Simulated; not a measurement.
Values are calculated unless marked as measured or tabulated.
The uranium ion U+, 91 electrons, occupied as [Rn] 5f2 6d1 7s2 (not the ground configuration).

Level of theory: Dirac Kohn-Sham, BLYP, spin-unpolarised, spherical densities, point nucleus; open shells fill j = l - 1/2 first (a radial shooting solver on a logarithmic mesh with Libxc functionals).

Energy parts (Ry):
total: -56167.8745
kinetic: 68942.5002
electron-nucleus: -145019.7526
Hartree: 20868.4484
exchange-correlation: -959.0705

Orbitals (lengths in bohr, moments of r in powers of bohr; r(90%) holds 90 % of the orbital's charge):
| orbital | occ. | eigenvalue (Ry) | r(90%) | small-component weight |
|---|---|---|---|---|
| 1s1/2 | 2 | -8515.261 | 0.0253 | 1.28e-01 |
| 2s1/2 | 2 | -1590.926 | 0.0894 | 3.01e-02 |
| 2p1/2 | 2 | -1533.722 | 0.0775 | 3.02e-02 |
| 2p3/2 | 4 | -1252.168 | 0.0910 | 2.55e-02 |
| 3s1/2 | 2 | -402.1976 | 0.217 | 1.03e-02 |
| 3p1/2 | 2 | -376.2874 | 0.209 | 1.03e-02 |
| 3p3/2 | 4 | -311.4137 | 0.235 | 8.89e-03 |
| 3d3/2 | 4 | -270.5465 | 0.210 | 8.79e-03 |
| 3d5/2 | 6 | -257.3936 | 0.217 | 8.44e-03 |
| 4s1/2 | 2 | -103.0890 | 0.458 | 3.74e-03 |
| 4p1/2 | 2 | -91.43504 | 0.462 | 3.64e-03 |
| 4p3/2 | 4 | -74.51981 | 0.513 | 3.11e-03 |
| 4d3/2 | 4 | -56.00817 | 0.521 | 2.90e-03 |
| 4d5/2 | 6 | -52.89986 | 0.537 | 2.77e-03 |
| 4f5/2 | 6 | -28.57621 | 0.546 | 2.43e-03 |
| 4f7/2 | 8 | -27.76651 | 0.554 | 2.38e-03 |
| 5s1/2 | 2 | -23.55451 | 0.942 | 1.20e-03 |
| 5p1/2 | 2 | -19.03557 | 0.988 | 1.11e-03 |
| 5p3/2 | 4 | -15.02530 | 1.10 | 9.27e-04 |
| 5d3/2 | 4 | -8.42210 | 1.26 | 7.36e-04 |
| 5d5/2 | 6 | -7.82554 | 1.30 | 6.97e-04 |
| 5f5/2 | 2 | -1.01543 | 2.20 | 3.21e-04 |
| 5f7/2 | 0 | -0.94771 | 2.26 | 3.07e-04 |
| 6s1/2 | 2 | -4.23291 | 2.06 | 3.01e-04 |
| 6p1/2 | 2 | -2.90047 | 2.32 | 2.43e-04 |
| 6p3/2 | 4 | -2.20797 | 2.65 | 1.89e-04 |
| 6d3/2 | 1 | -0.73036 | 4.06 | 8.74e-05 |
| 6d5/2 | 0 | -0.67791 | 4.25 | 7.96e-05 |
| 7s1/2 | 2 | -0.75718 | 5.16 | 5.03e-05 |

The highest occupied level is 6d3/2 at -9.937 eV. The configuration is held as typed, so some empty levels lie below it. Summed over all electrons, <r^2> = 86.40 bohr^2, which gives a Langevin (diamagnetic) susceptibility term of -68.4 x 10^-6 cm^3/mol.

The run behind this took 0.29 s of wall time on one thread (processor not recorded).
